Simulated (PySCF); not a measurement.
C₄H₈BOP.
Geometry (GFN2-xTB, Å), atoms numbered from 1 in this order:
```
atom  x, y, z in Å
P1    -2.123    0.441    0.002
B2    -1.118   -1.203   -0.131
C3     0.344   -0.568   -0.047
C4     1.648   -0.962   -0.058
C5     2.444    0.208    0.061
C6     1.579    1.249    0.138
O7     0.307    0.796    0.073
H8    -2.013    1.233    1.124
H9    -1.979    1.422   -0.955
H10   -3.510    0.368   -0.029
H11   -1.431   -1.877    0.799
H12   -1.398   -1.696   -1.178
H13    2.006   -1.968   -0.141
H14    3.514    0.260    0.086
H15    1.727    2.308    0.235
```

The closed-shell ground state was solved at several levels (PySCF, density fitting, gas phase, non-relativistic).

```
              level  basis functions  HOMO (eV)  LUMO (eV)  gap (eV)  dipole (D)
CAM-B3LYP/def2-SVPD              211      -7.28       0.84      8.12        3.31
      PBE0/pcSseg-1              166      -5.97       0.59      6.56        3.47
```

Task: Estimate the row for PBE0/def2-SVPD, a basis of 211 functions; the other rows only guide the guess.

Result: HOMO -6.02 eV, LUMO 0.16 eV, gap 6.18 eV, dipole 3.28 D.

Task: Over all these levels, which gives the widest orbital gap and which the narrowest?

Result: CAM-B3LYP/def2-SVPD (range-separated hybrid) has the widest, 8.12 eV, and PBE0/def2-SVPD (global hybrid, 25 % exact exchange) the narrowest, 6.18 eV. The two share the basis. From the narrowest to the widest the HOMO moves by -1.26 eV and the LUMO by +0.68 eV.

Task: How far do the dipole and the HOMO energy spread over the levels?

Result: The dipole runs from 3.28 to 3.47 D (mean 3.35 D) and the HOMO from -7.28 to -5.97 eV.

One conformer stands for the species.

Wall time of the runs with 15 atoms in the input: PBE0/pcSseg-1 NMR shielding, 10 s; TDDFT PBE0/def2-SVPD, 13 s; TDDFT CAM-B3LYP/def2-SVPD, 18 s. They ran on one thread of AMD EPYC 9R45. The times give a sense of scale, and aren't a controlled comparison. The hosts were shared with other jobs.
